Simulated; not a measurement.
Consider the formal hydrolysis of the Al–N bond: `[CH3][Al]([CH3])[N]=C=O` + H₂O → `[CH3][Al]([CH3])[OH]` + `N=C=O`.

Calculated with an electronic-structure code (gas phase, PBE0-D4/def2-TZVP geometries, no zero-point term in ΔE). CCSD(T)/CBS adds triple-zeta CCSD(T) − MP2 to the extrapolated MP2 energy (def2 sets, frozen cores). This one scheme is used for every species. DFT in def2-TZVPP. HSE06 is defined as in plane-wave codes. Each species was taken in one conformer, which may not be the lowest.

```json
{"level": "ωB97M-V", "ΔE (eV)": "0.12"}
{"level": "BLYP", "ΔE (eV)": "0.04"}
{"level": "r2SCAN0", "ΔE (eV)": "0.15"}
{"level": "HSE06", "ΔE (eV)": "0.14"}
```

Problem. What does CCSD(T)/CBS give? (Best estimate.)

Solution. Computed: +0.17 eV. The listed levels differ from it by -0.05, -0.13, -0.02, -0.03 eV.

Largest T1 diagnostic among the species: 0.018.

From r2SCAN to r2SCAN0 (25 % exact exchange), in def2-TZVPP and without D4, ΔE moves by +0.05 eV. In def2-TZVPP, CCSD(T) changes the Hartree–Fock value by −0.09 eV (the triples alone add −0.02 eV) and MP2 changes it by −0.08 eV.

CCSD(T)/CBS has its own doubt, a few kJ/mol and more with outer-core shells, so smaller differences from it don't rank the levels.

Wall-clock times of runs on species here (3 to 12 atoms): PBE0-D4/def2-TZVPP single point (4 runs), 0.2 to 6.5 s each; wB97M-V/def2-TZVPP single point (4 runs), 0.55 to 25 s each; PBE0-D4/def2-TZVP relaxation (4 runs), 0.8 s to 1.9 min each; CCSD(T)/def2-TZVPP single point (4 runs), 0.3 s to 3.5 min each. They ran on 2 to 4 threads (processor not recorded). The program was a development build.
